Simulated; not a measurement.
Xe IV, 51 electrons, occupied as [Kr] 4d10 5s2 5p3 (the NIST ground configuration).

All-electron calculation, scalar-relativistic Kohn-Sham, PW91, spin-polarised, spherical densities, point nucleus; open shells are filled with parallel spins first (spin-orbit coupling, left out, can overturn this in heavy ions). Program: a radial shooting solver on a logarithmic mesh with Libxc functionals.

Energy parts (Ry):
part                        energy
total                 -14891.92411
kinetic                15661.17036
electron-nucleus      -35917.74604
Hartree                 5737.86790
exchange-correlation    -373.21633

Orbitals (lengths in bohr, moments of r in powers of bohr; r(max) is where P^2 peaks):
| orbital | occ. | eigenvalue (Ry) | <r^4> | r(max) |
|---|---|---|---|---|
| 1s up | 1 | -2529.214 | 2.433e-06 | 0.01715 |
| 1s down | 1 | -2529.203 | 2.433e-06 | 0.01715 |
| 2s up | 1 | -395.7394 | 0.0004120 | 0.09696 |
| 2s down | 1 | -395.7344 | 0.0004120 | 0.09696 |
| 2p up | 3 | -355.3713 | 0.0002985 | 0.07779 |
| 2p down | 3 | -355.3625 | 0.0002985 | 0.07779 |
| 3s up | 1 | -82.92461 | 0.01748 | 0.2789 |
| 3s down | 1 | -82.91538 | 0.01747 | 0.2789 |
| 3p up | 3 | -69.88776 | 0.01833 | 0.2728 |
| 3p down | 3 | -69.87727 | 0.01833 | 0.2728 |
| 3d up | 5 | -50.54961 | 0.01583 | 0.2259 |
| 3d down | 5 | -50.53960 | 0.01582 | 0.2259 |
| 4s up | 1 | -16.99156 | 0.4927 | 0.6607 |
| 4s down | 1 | -16.96946 | 0.4910 | 0.6609 |
| 4p up | 3 | -12.86037 | 0.6708 | 0.6929 |
| 4p down | 3 | -12.83685 | 0.6650 | 0.6932 |
| 4d up | 5 | -6.83811 | 1.339 | 0.7474 |
| 4d down | 5 | -6.80221 | 1.292 | 0.7472 |
| 5s up | 1 | -3.77910 | 16.86 | 1.588 |
| 5s down | 1 | -3.57899 | 16.90 | 1.570 |
| 5p up | 3 | -2.80287 | 29.68 | 1.797 |
| 5p down | 0 | -2.59447 | 31.39 | 1.785 |

The highest occupied level is 5p up at -38.135 eV. For comparison, the ionisation energy in NIST's Atomic Spectra Database is 42.2 eV (measured). In exact Kohn-Sham theory the highest level is minus the ionisation energy, but local and semilocal functionals leave it too shallow, through self-interaction and a potential that decays too fast; potentials with the right tail come closer. The density falls to 0.001 e/bohr^3 at r = 3.62 bohr.

Cost: the calculation behind this took 0.26 s of wall time on one thread (processor not recorded).
